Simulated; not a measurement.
Nudged elastic band run: C₂H₈BClS

The input (input.yaml):

```yaml
crystal:
  periodic: [false, false, false]
  atoms:
    - { symbol: B, position_ang: [0.040981, -0.1431, 0.04699] }
    - { symbol: Cl, position_ang: [0.047325, -0.763947, 1.735117] }
    - { symbol: C, position_ang: [1.412423, -0.137957, -0.715372] }
    - { symbol: H, position_ang: [1.552092, -1.155996, -1.126529] }
    - { symbol: H, position_ang: [1.421413, 0.554438, -1.570502] }
    - { symbol: H, position_ang: [2.280267, 0.060046, -0.070056] }
    - { symbol: C, position_ang: [-1.351305, -0.041647, -0.669162] }
    - { symbol: H, position_ang: [-1.581784, -1.050721, -1.060987] }
    - { symbol: H, position_ang: [-2.178798, 0.227967, 0.002606] }
    - { symbol: H, position_ang: [-1.338088, 0.640664, -1.532119] }
    - { symbol: S, position_ang: [0.150327, 2.615334, 0.788215] }
    - { symbol: H, position_ang: [1.148304, 2.313221, 1.645252] }
    - { symbol: H, position_ang: [-0.793456, 2.358397, 1.718248] }
basis:
  gaussian: { orbitals: def2-SVP }
hamiltonian:
  xc: pbe0
  dispersion: d4
neb:
  order_check: false
  images: 7
  f_tol: 0.03
  max_iterations: 60
  final_atoms:
    - { symbol: B, position_ang: [0.04911071, 0.78953704, -0.36679304] }
    - { symbol: Cl, position_ang: [-0.43486728, -0.75262385, 2.79951959] }
    - { symbol: C, position_ang: [1.41540203, 0.1395773, -0.77373932] }
    - { symbol: H, position_ang: [1.34112199, -0.96013697, -0.77947666] }
    - { symbol: H, position_ang: [1.62600816, 0.43419359, -1.81929475] }
    - { symbol: H, position_ang: [2.28159683, 0.43522099, -0.16406828] }
    - { symbol: C, position_ang: [-1.32984625, 0.21845958, -0.84785866] }
    - { symbol: H, position_ang: [-1.5678709, -0.6332533, -0.18140219] }
    - { symbol: H, position_ang: [-2.17354501, 0.92197146, -0.7901766] }
    - { symbol: H, position_ang: [-1.26928594, -0.19393517, -1.86782359] }
    - { symbol: S, position_ang: [-0.03450317, 2.25009712, 0.71211806] }
    - { symbol: H, position_ang: [1.28234214, 2.38780209, 0.9886453] }
    - { symbol: H, position_ang: [-0.37596231, 0.43978911, 2.28205115] }
  initial_path:
    images:
      - { positions_ang: [[0.040981, -0.1431, 0.04699], [0.047325, -0.763947, 1.735117], [1.412423, -0.137957, -0.715372], [1.552092, -1.155996, -1.126529], [1.421413, 0.554438, -1.570502], [2.280267, 0.060046, -0.070056], [-1.351305, -0.041647, -0.669162], [-1.581784, -1.050721, -1.060987], [-2.178798, 0.227967, 0.002606], [-1.338088, 0.640664, -1.532119], [0.150327, 2.615334, 0.788215], [1.148304, 2.313221, 1.645252], [-0.793456, 2.358397, 1.718248]] }
      - { positions_ang: [[0.03042562, -0.10729866, 0.03510669], [0.03443248, -0.57353348, 1.8537011], [1.4056774, -0.10417571, -0.7361946], [1.59216869, -1.12943394, -1.08728532], [1.37897586, 0.54247887, -1.62179973], [2.24912761, 0.17816201, -0.10385034], [-1.35991535, -0.03004055, -0.70247692], [-1.67354037, -1.01914759, -0.93948905], [-2.13108453, 0.39242597, -0.12226646], [-1.2991724, 0.49454996, -1.62218702], [0.13817486, 2.48026979, 0.76427363], [1.02437181, 2.26273185, 1.72867391], [-0.57994067, 2.08971047, 1.74549512]] }
      - { positions_ang: [[0.01987024, -0.07149733, 0.02322337], [0.02153995, -0.38311996, 1.9722852], [1.3989318, -0.07039441, -0.75701721], [1.63224539, -1.10287188, -1.04804163], [1.33653872, 0.53051975, -1.67309747], [2.21798821, 0.29627802, -0.13764468], [-1.3685257, -0.01843409, -0.73579184], [-1.76529674, -0.98757418, -0.8179911], [-2.08337106, 0.55688495, -0.24713892], [-1.26025681, 0.34843592, -1.71225505], [0.12602272, 2.34520558, 0.74033225], [0.90043961, 2.21224271, 1.81209582], [-0.36642533, 1.82102394, 1.77274224]] }
      - { positions_ang: [[0.00931485, -0.03569599, 0.01134006], [0.00864743, -0.19270645, 2.0908693], [1.3921862, -0.03661312, -0.77783981], [1.67232208, -1.07630982, -1.00879795], [1.29410157, 0.51856062, -1.7243952], [2.18684882, 0.41439402, -0.17143902], [-1.37713605, -0.00682764, -0.76910676], [-1.8570531, -0.95600077, -0.69649315], [-2.03565759, 0.72134392, -0.37201138], [-1.22134121, 0.20232188, -1.80232307], [0.11387058, 2.21014138, 0.71639088], [0.77650742, 2.16175356, 1.89551772], [-0.15291, 1.55233741, 1.79998936]] }
      - { positions_ang: [[-0.00124053, 0.00010534, -0.00054325], [-0.00424509, -0.00229293, 2.2094534], [1.3854406, -0.00283183, -0.79866241], [1.71239877, -1.04974776, -0.96955426], [1.25166443, 0.5066015, -1.77569293], [2.15570942, 0.53251003, -0.20523336], [-1.3857464, 0.00477881, -0.80242167], [-1.94880947, -0.92442736, -0.5749952], [-1.98794412, 0.8858029, -0.49688384], [-1.18242561, 0.05620784, -1.89239109], [0.10171844, 2.07507717, 0.69244951], [0.65257523, 2.11126442, 1.97893963], [0.06060534, 1.28365088, 1.82723648]] }
      - { positions_ang: [[0.01134728, 0.19746327, -0.0921057], [-0.11190064, -0.18987566, 2.35696995], [1.39293095, 0.03277045, -0.79243164], [1.61957958, -1.02734506, -0.92203486], [1.34525036, 0.48849952, -1.78659339], [2.18718127, 0.50818777, -0.19494209], [-1.37177137, 0.05819901, -0.81378092], [-1.85357483, -0.85163384, -0.47659695], [-2.03434434, 0.89484504, -0.57020703], [-1.20414069, -0.00632791, -1.88624922], [0.06766304, 2.11883216, 0.69736665], [0.81001695, 2.18039884, 1.73136605], [-0.04853657, 1.07268543, 1.94094015]] }
      - { positions_ang: [[0.02393509, 0.39482119, -0.18366815], [-0.21955619, -0.37745839, 2.5044865], [1.40042131, 0.06837274, -0.78620087], [1.52676038, -1.00494236, -0.87451546], [1.4388363, 0.47039754, -1.79749384], [2.21865313, 0.48386551, -0.18465082], [-1.35779633, 0.1116192, -0.82514017], [-1.75834018, -0.77884033, -0.37819869], [-2.08074456, 0.90388718, -0.64353022], [-1.22585578, -0.06886367, -1.88010734], [0.03360764, 2.16258715, 0.70228378], [0.96745868, 2.24953325, 1.48379246], [-0.15767849, 0.86171999, 2.05464381]] }
      - { positions_ang: [[0.0365229, 0.59217912, -0.27523059], [-0.32721173, -0.56504112, 2.65200305], [1.40791167, 0.10397502, -0.77997009], [1.43394118, -0.98253967, -0.82699606], [1.53242223, 0.45229556, -1.8083943], [2.25012498, 0.45954325, -0.17435955], [-1.34382129, 0.16503939, -0.83649942], [-1.66310554, -0.70604682, -0.27980044], [-2.12714479, 0.91292932, -0.71685341], [-1.24757086, -0.13139942, -1.87396547], [-0.00044777, 2.20634213, 0.70720092], [1.12490041, 2.31866767, 1.23621888], [-0.2668204, 0.65075455, 2.16834748]] }
      - { positions_ang: [[0.04911071, 0.78953704, -0.36679304], [-0.43486728, -0.75262385, 2.79951959], [1.41540203, 0.1395773, -0.77373932], [1.34112199, -0.96013697, -0.77947666], [1.62600816, 0.43419359, -1.81929475], [2.28159683, 0.43522099, -0.16406828], [-1.32984625, 0.21845958, -0.84785866], [-1.5678709, -0.6332533, -0.18140219], [-2.17354501, 0.92197146, -0.7901766], [-1.26928594, -0.19393517, -1.86782359], [-0.03450317, 2.25009712, 0.71211806], [1.28234214, 2.38780209, 0.9886453], [-0.37596231, 0.43978911, 2.28205115]] }
```

Command:

```bash
$ dft run input.yaml --threads 4 --pin off --max-ram 5120MiB --backend cpu --events-out ev --progress --plain --runs-dir out
```

Output, in part (warnings, iteration lines, the closing report on the highest movable image, with atoms numbered from 0):

```
NEB end point (image 0): max|allowed force component| = 1.250e-2 eV/Å (the criterion of neb.relax_end_points is 1.000e-2)
NEB end point (image 8): max|allowed force component| = 3.002e-2 eV/Å (the criterion of neb.relax_end_points is 1.000e-2)
NEB iter   1: max|band force component| = 7.732e0 eV/Å  barrier→ = 4.7712 eV  barrier← = 4.6988 eV  Δτ_max = 0.2000 Å  (239 SCF iters)
NEB iter   2: max|band force component| = 2.564e0 eV/Å  barrier→ = 2.2070 eV  barrier← = 2.1346 eV  Δτ_max = 0.2000 Å  (198 SCF iters)
NEB iter   3: max|band force component| = 1.138e0 eV/Å  barrier→ = 1.3856 eV  barrier← = 1.3132 eV  Δτ_max = 0.2000 Å  (192 SCF iters)
NEB iter   4: max|band force component| = 6.788e-1 eV/Å  barrier→ = 0.8922 eV  barrier← = 0.8198 eV  Δτ_max = 0.1998 Å  (191 SCF iters)
NEB iter   5: max|band force component| = 9.296e-1 eV/Å  barrier→ = 0.7889 eV  barrier← = 0.7165 eV  Δτ_max = 0.1013 Å  (194 SCF iters)
NEB iter   6: max|band force component| = 2.063e0 eV/Å  barrier→ = 0.7306 eV  barrier← = 0.6582 eV  Δτ_max = 0.0504 Å  (193 SCF iters)
NEB iter   7: max|band force component| = 3.861e-1 eV/Å  barrier→ = 0.6725 eV  barrier← = 0.6001 eV  CI = image 4  Δτ_max = 0.1000 Å  (192 SCF iters)
NEB iter   8: max|band force component| = 3.089e-1 eV/Å  barrier→ = 0.6723 eV  barrier← = 0.5999 eV  CI = image 4  Δτ_max = 0.0993 Å  (191 SCF iters)
NEB iter   9: max|band force component| = 6.228e-1 eV/Å  barrier→ = 0.6538 eV  barrier← = 0.5814 eV  CI = image 4  Δτ_max = 0.0499 Å  (195 SCF iters)
NEB iter  10: max|band force component| = 1.177e-1 eV/Å  barrier→ = 0.6467 eV  barrier← = 0.5743 eV  CI = image 4  Δτ_max = 0.0917 Å  (193 SCF iters)
NEB iter  11: max|band force component| = 9.563e-2 eV/Å  barrier→ = 0.6412 eV  barrier← = 0.5688 eV  CI = image 4  Δτ_max = 0.1008 Å  (192 SCF iters)
NEB iter  12: max|band force component| = 2.582e-1 eV/Å  barrier→ = 0.6410 eV  barrier← = 0.5686 eV  CI = image 4  Δτ_max = 0.0497 Å  (178 SCF iters)
NEB iter  13: max|band force component| = 6.903e-2 eV/Å  barrier→ = 0.6409 eV  barrier← = 0.5685 eV  CI = image 4  Δτ_max = 0.0999 Å  (180 SCF iters)
NEB iter  14: max|band force component| = 7.209e-2 eV/Å  barrier→ = 0.6409 eV  barrier← = 0.5685 eV  CI = image 4  Δτ_max = 0.0501 Å  (176 SCF iters)
NEB iter  15: max|band force component| = 9.722e-2 eV/Å  barrier→ = 0.6409 eV  barrier← = 0.5685 eV  CI = image 4  Δτ_max = 0.0250 Å  (165 SCF iters)
NEB iter  16: max|band force component| = 7.939e-2 eV/Å  barrier→ = 0.6409 eV  barrier← = 0.5685 eV  CI = image 4  Δτ_max = 0.0250 Å  (164 SCF iters)
NEB iter  17: max|band force component| = 5.619e-2 eV/Å  barrier→ = 0.6409 eV  barrier← = 0.5685 eV  CI = image 4  Δτ_max = 0.0250 Å  (167 SCF iters)
NEB iter  18: max|band force component| = 2.991e-2 eV/Å  barrier→ = 0.6409 eV  barrier← = 0.5685 eV  CI = image 4  Δτ_max = 0.0000 Å  (355 SCF iters)
Total energy: -26219.21341556 eV, -963.5383210006 hartree
Atom 0 at    -0.013939     0.431566    -0.022251 Å, force    -0.000035     0.000141     0.000167 eV/Å
Atom 1 at    -0.154314    -0.462617     1.991212 Å, force     0.000003    -0.000021    -0.000017 eV/Å
Atom 2 at     1.391559     0.009583    -0.592886 Å, force     0.000127    -0.000276     0.000154 eV/Å
Atom 3 at     1.410241    -1.065859    -0.830455 Å, force     0.000005     0.000086    -0.000009 eV/Å
Atom 4 at     1.575067     0.555611    -1.535065 Å, force    -0.000067     0.000129    -0.000098 eV/Å
Atom 5 at     2.231720     0.219771     0.085930 Å, force     0.000073    -0.000036    -0.000051 eV/Å
Atom 6 at    -1.382725     0.074914    -0.717238 Å, force    -0.000160    -0.000170    -0.000015 eV/Å
Atom 7 at    -1.453725    -1.008420    -0.902105 Å, force     0.000065     0.000058    -0.000009 eV/Å
Atom 8 at    -2.272366     0.379484    -0.145759 Å, force    -0.000002     0.000034    -0.000018 eV/Å
Atom 9 at    -1.426312     0.581768    -1.697332 Å, force    -0.000000     0.000044    -0.000066 eV/Å
Atom 10 at    -0.095453     2.264461     0.729243 Å, force    -0.000040     0.000044    -0.000108 eV/Å
Atom 11 at     1.224092     2.429016     0.973056 Å, force     0.000007    -0.000028     0.000011 eV/Å
Atom 12 at    -0.224144     1.067420     1.855351 Å, force     0.000025    -0.000004     0.000057 eV/Å
Dipole moment:     0.190291     0.235530    -0.128719 e Å
```

The run converged. A vibrational analysis at the climbing image gives one clearly imaginary mode, 648i cm⁻¹: a first-order saddle point. The orbitals stay closed-shell, which can raise the energy where a bond breaks towards radicals; this wasn't checked here.

Final band (atoms are numbered from 1 in the order of the input):

| image | path coordinate (Å) | energy (kcal/mol) | B1–Cl2 (Å) | S11–H13 (Å) | B1–S11 (Å) |
| --- | --- | --- | --- | --- | --- |
| 0 | 0.00 | 0.0 | 1.80 | 1.35 | 2.86 |
| 1 | 0.57 | 0.1 | 1.80 | 1.35 | 2.86 |
| 2 | 1.15 | 0.8 | 1.83 | 1.35 | 2.50 |
| 3 | 1.72 | 5.1 | 1.91 | 1.37 | 2.20 |
| 4 | 2.30 | 14.8 | 2.21 | 1.65 | 1.98 |
| 5 | 2.92 | 5.4 | 2.81 | 2.12 | 1.85 |
| 6 | 3.55 | 2.2 | 3.34 | 2.39 | 1.82 |
| 7 | 4.18 | 1.9 | 3.46 | 2.43 | 1.82 |
| 8 | 4.81 | 1.7 | 3.56 | 2.42 | 1.82 |

Run time: 3.1 min on 4 threads of Intel(R) Xeon(R) Platinum 8488C (Sapphire Rapids), with other jobs on the host, peak memory 0.31 GiB.
